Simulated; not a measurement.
Dispersion coefficients C6 (hartree bohr^6) between ground-configuration atoms and ions, from the Casimir-Polder integral (3/pi) of alpha_A(iw) alpha_B(iw). Method: scalar-relativistic Kohn-Sham, LDA (Slater exchange, VWN5 correlation), spin-unpolarised, spherical densities, finite nucleus; Fermi nuclear charge, rms radius of each element as measured or else 0.836 A^(1/3) + 0.57 fm; computed with a radial shooting solver on a logarithmic mesh with Libxc functionals. Response by self-consistent Sternheimer equations with the Hartree and adiabatic LDA kernel, the relativistic mass of each level held fixed and spin-orbit coupling left out. For heavy and open-shell atoms this level of theory can miss by tens of per cent.

\begin{tabular}{lrrrrrr}
C6 & Cf & Cu+ & Gd & Sm+ & In & Rh \\ \hline
Cf & 1687 &  &  &  &  &  \\
Cu+ & 188.1 & 27.92 &  &  &  &  \\
Gd & 1875 & 201.9 & 2093 &  &  &  \\
Sm+ & 1056 & 119.1 & 1173 & 661.8 &  &  \\
In & 1134 & 130.4 & 1257 & 710.0 & 765.7 &  \\
Rh & 880.7 & 106.9 & 969.9 & 552.2 & 598.0 & 471.9 \\
\end{tabular}

Static polarisabilities (bohr^3): Cf ([Rn] 5f10 7s2) 117.6, Cu+ ([Ar] 3d10) 8.163, Gd ([Xe] 4f7 5d1 6s2) 140.2, Sm+ ([Xe] 4f6 6s1) 75.07, In ([Kr] 4d10 5s2 5p1) 76.56, Rh ([Kr] 4d8 5s1) 53.21. The combination rule 2 Ca Cb / ((alpha_b/alpha_a) Ca + (alpha_a/alpha_b) Cb) gives 103.6 for Rh-Cu+, against 106.9 from the integral.

Run times: 6 timed runs behind this took 0.4 to 5 s of wall time each (median 0.83 s), on one thread (processor not recorded).
